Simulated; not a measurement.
`O=[C]([SiH3])[SnH3]` + NH₃ → `N[C](=O)[SnH3]` + SiH₄  (substitution at a C–Si bond)

Program: an electronic-structure code. Geometries: PBE0-D4/def2-TZVP. ΔE: electronic, gas phase. CBS: MP2 limit from def2 TZ/QZ plus the TZ coupled-cluster correction, frozen cores. This one scheme is used for every species. DFT in def2-TZVPP. B3LYP here is the variant with VWN-RPA as its local correlation; programs differ in this. Elements past krypton have def2 core potentials. For Sn outer-core shells are correlated without core-valence functions, which leaves a few kJ/mol of doubt a bond. One conformer a species, not always the lowest.

`O=[C]([SiH3])[SnH3]`:

```xyz
10

O     1.589   -0.891    1.041
C     0.709   -0.442    0.357
Si    0.422   -0.962   -1.480
Sn   -0.664    1.081    1.280
H     1.398   -1.980   -1.940
H     0.516    0.284   -2.286
H    -0.972   -1.472   -1.556
H     0.283    2.393    1.818
H    -1.832    1.636    0.158
H    -1.449    0.353    2.608
```

NH₃:

Z-matrix (Å, degrees):
```
N
H 1 1.013
H 1 1.013 2 107.1
H 1 1.013 2 107.1 3 -114.5
```

`N[C](=O)[SnH3]`:

Z-matrix (Å, degrees):
```
Sn
C 1 2.201
H 1 1.701 2 108.1
H 1 1.702 2 108.2 3 -119.6
H 1 1.716 2 110.8 3 120.2
O 2 1.209 1 120.0 3 59.6
N 2 1.352 1 116.8 3 -120.5
H 7 1.003 2 121.7 1 0.1
H 7 1.010 2 119.0 1 180.0
```

SiH₄:

Cartesian coordinates in Å:
```
Si 0.000 0.000 0.000
H -1.232 0.587 0.583
H 1.191 0.615 0.639
H 0.030 0.264 -1.461
H 0.011 -1.465 0.239
```

| level | ΔE (kJ/mol) | difference from CCSD(T)/CBS |
| --- | --- | --- |
| PBE-D4 | -65.4 | -9.0 |
| r2SCAN-D4 | -70.3 | -13.9 |
| PBE0-D4 | -69.2 | -12.8 |
| B3LYP-D4 | -64.5 | -8.1 |
| ωB97X-V | -71.2 | -14.8 |
| ωB97M-V | -66.2 | -9.8 |
| B2PLYP | -66.9 | -10.5 |
| PBE | -67.5 | -11.1 |
| r2SCAN | -70.9 | -14.5 |
| PBE0 | -71.2 | -14.8 |
| B3LYP | -67.9 | -11.5 |
| HF/def2-TZVPP | -76.1 | -19.7 |
| MP2/def2-TZVPP | -65.1 | -8.7 |
| SCS-MP2/def2-TZVPP | -63.2 | -6.8 |
| CCSD/def2-TZVPP | -61.1 | -4.7 |
| CCSD(T)/def2-TZVPP | -60.1 | -3.7 |
| HF/def2-QZVPP | -74.9 | -18.5 |
| MP2/def2-QZVPP | -62.6 | -6.2 |
| SCS-MP2/def2-QZVPP | -60.7 | -4.3 |
| HF/CBS(def2) | -74.7 | -18.3 |
| MP2/CBS(def2) | -61.4 | -5.0 |
| CCSD/CBS(def2) | -57.4 | -1.0 |
| CCSD(T)/CBS | -56.4 | 0 |

Largest T1 diagnostic among the species: 0.016.

From PBE to PBE0 (25 % exact exchange), in def2-TZVPP and without D4, ΔE moves by −3.8 kJ/mol. The D4 term adds +3.4 kJ/mol with B3LYP and +2.1 kJ/mol with PBE0; it sums over pairs of atoms, weighted by their polarisabilities, and B3LYP, whose exchange is more repulsive, gets the larger term. In def2-TZVPP, CCSD(T) changes the Hartree–Fock value by +16.0 kJ/mol (the triples alone add +1.0 kJ/mol) and MP2 changes it by +11.0 kJ/mol.

CCSD(T)/CBS has its own doubt, a few kJ/mol and more with outer-core shells, so smaller differences from it don't rank the levels.

Wall-clock times of runs on species here (4 to 10 atoms): PBE0-D4/def2-TZVPP single point (4 runs), 0.45 to 2.6 s each on 2 to 4 threads; B97M-V/def2-TZVPP single point (2 runs), 1.2 to 2 s each on 2 threads; r2SCAN-D4/def2-TZVPP single point (4 runs), 1.2 to 4.1 s each on 2 to 4 threads; PBE0-D4/def2-TZVP vibrational analysis (2 runs), 7.5 to 9 s each on 2 threads; CCSD(T)/def2-QZVPP single point (2 runs), 10 to 12 s each on 2 threads; CCSD(T)/def2-TZVPP single point (4 runs), 1 s to 2.2 min each on 2 to 4 threads. They ran on various AMD EPYC, Arm Neoverse and Intel Xeon processors (where recorded). Some hosts were shared, so the times are rough. The program was a development build.
